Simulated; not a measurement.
Basis sets compared for Cu(SMe2)(OMe) (C₃H₉CuOS). The state is a singlet with charge 0. Geometry r2SCAN-D4/def2-SVP. The program on 4 threads of Arm Neoverse V1 on a shared host; times are rough, and most runs start from earlier orbitals.

```xyz
15

Cu   -0.5544   -0.3748   -0.4001
S     0.2732    0.5219    1.3488
C     0.6746    2.2411    0.8889
C     1.9609   -0.1532    1.5050
H     1.2854    2.2668   -0.0243
H     1.1992    2.7326    1.7219
H    -0.2809    2.7500    0.7044
H     2.5181   -0.0283    0.5660
H     2.4819    0.3449    2.3363
H     1.8532   -1.2233    1.7268
O    -1.1427   -1.0771   -1.9153
C    -2.2968   -1.8222   -2.0650
H    -2.3066   -2.7749   -1.4828
H    -2.4322   -2.1196   -3.1293
H    -3.2330   -1.2839   -1.7814
```

B3LYP takes the VWN-RPA correlation.

Binding counts from free atoms (Cu doublet, S triplet, C triplet, H doublet, O triplet) in the same basis, without a counterpoise term.

```tsv
level	functions	energy (Eh)	HOMO (eV)	LUMO (eV)	binding per atom (eV)	wall time
PBE-D4/def2-SVP	150	-2232.5141	-3.77	-0.86	3.78	2.2 s
PBE-D4/def2-TZVP (with forces)	260	-2233.1378	-4.21	-1.29	3.74	4.7 s
B3LYP-D4/def2-TZVP	260	-2233.8777	-5.29	-0.65	3.64	6.5 s
PBE0-D4/def2-SVP	150	-2232.5687	-5.09	0.04	3.69	2.8 s
PBE0-D4/def2-TZVP	260	-2233.1761	-5.48	-0.40	3.65	6.5 s
```

(1) Estimate the rows for PBE-D4/def2-TZVPD, B3LYP-D4/def2-TZVPD, PBE0-D4/def2-TZVPD.

Answers

(1) 
```json
{"level": "PBE-D4/def2-TZVPD", "functions": "326", "energy (Eh)": "-2233.1422", "HOMO (eV)": "-4.32", "LUMO (eV)": "-1.49", "binding per atom (eV)": "3.74", "wall time": "7 s"}
{"level": "B3LYP-D4/def2-TZVPD", "functions": "326", "energy (Eh)": "-2233.8817", "HOMO (eV)": "-5.39", "LUMO (eV)": "-0.94", "binding per atom (eV)": "3.65", "wall time": "12 s"}
{"level": "PBE0-D4/def2-TZVPD", "functions": "326", "energy (Eh)": "-2233.1797", "HOMO (eV)": "-5.57", "LUMO (eV)": "-0.70", "binding per atom (eV)": "3.66", "wall time": "11 s"}
```
